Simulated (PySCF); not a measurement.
Stepwise substitution at one centre (In NH2-N(CH3)2). Isolated molecules, 0 K electronic values unless said otherwise. One relaxed conformer stands for each flexible species; it need not be the lowest. Strings in code marks are SMILES.

Computed with M06-2X/def2-TZVP // PBE0-D3(BJ)/def2-SVP (PySCF 2.14.0). Excitations are Tamm–Dancoff values on a coarser integration grid. The basis has no diffuse functions, so Rydberg states are missing or too high.

| species | T1 excitation (TDA) (eV) | S1–T1 gap (TDA) (eV) | brightest of the four lowest singlets (TDA) (eV) | S1 oscillator strength |
|---|---|---|---|---|
| 0 of 3 NH2 replaced by N(CH3)2 (`[NH2][In]([NH2])[NH2]`) | 4.38 | 0.76 | 5.99 | 0.049 |
| 1 of 3 NH2 replaced by N(CH3)2 (`[N](C)(C)[In]([NH2])[NH2]`) | 3.75 | 0.40 | 5.20 | 0.015 |
| 2 of 3 NH2 replaced by N(CH3)2 | 3.54 | 0.38 | 4.88 | 0.011 |
